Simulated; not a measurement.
The rutherfordium ion Rf+, configuration [Rn] 5f14 6d1 7s2.

Calculated with a radial shooting solver on a logarithmic mesh with Libxc functionals: Dirac Kohn-Sham, BP86, spin-unpolarised, spherical densities, point nucleus; open shells are shared between the two j in proportion to 2j + 1.

Energy parts (eV):
total: -1055318.98
kinetic: 1416315.41
electron-nucleus: -2839409.48
Hartree: 384379.11
exchange-correlation: -16604.02

Orbitals (lengths in bohr, moments of r in powers of bohr):
orbital  occ.  eigenvalue (eV)       <r^4>      <r^2>
1s1/2       2        -157808.2   9.752e-08  0.0001798
2s1/2       2        -30965.01  0.00001234   0.002595
2p1/2       2        -29943.12   6.776e-06   0.001733
2p3/2       4        -22730.42  0.00001646   0.002888
3s1/2       2        -8114.397   0.0004407    0.01696
3p1/2       2        -7655.928   0.0003657    0.01505
3p3/2       4        -5941.139   0.0006948    0.02105
3d3/2       4        -5263.979   0.0004256    0.01555
3d5/2       6        -4946.570   0.0005052    0.01710
4s1/2       2        -2216.915    0.008465    0.07692
4p1/2       2        -2004.400    0.008378    0.07565
4p3/2       4        -1530.781     0.01469     0.1007
4d3/2       4        -1209.174     0.01439    0.09712
4d5/2       6        -1127.526     0.01660     0.1045
4f5/2       6        -703.9490     0.01470    0.09260
4f7/2       8        -680.7513     0.01572    0.09595
5s1/2       2        -531.3323      0.1325     0.3083
5p1/2       2        -442.0365      0.1510     0.3264
5p3/2       4        -315.1062      0.2687     0.4350
5d3/2       4        -187.9381      0.3955     0.5147
5d5/2       6        -169.4724      0.4659     0.5578
5f5/2       6         -27.2268       2.144      1.037
5f7/2       8         -24.2423       2.510      1.109
6s1/2       2         -85.5685       3.041      1.455
6p1/2       2         -57.9591       4.723      1.781
6p3/2       4         -37.3719       10.65      2.647
6d3/2     0.4         -10.2270       76.12      6.496
6d5/2     0.6          -9.1209       101.1      7.489
7s1/2       2         -12.6942       154.7      10.20

The highest occupied level is 6d5/2 at -9.121 eV. The density falls to 0.001 e/bohr^3 at r = 4.56 bohr. Summed over all electrons, <r^2> = 71.45 bohr^2, which gives a Langevin (diamagnetic) susceptibility term of -56.6 x 10^-6 cm^3/mol. For comparison, the ionisation energy in NIST's Atomic Spectra Database is 14.35 eV (theoretical). In exact Kohn-Sham theory the highest level is minus the ionisation energy, but local and semilocal functionals leave it too shallow, through self-interaction and a potential that decays too fast; potentials with the right tail come closer.

Beside tabulated values, note that spin-unpolarised runs miss the spin-polarisation part of the exchange energy of open shells.

The run behind this took 0.27 s on one thread (processor not recorded).
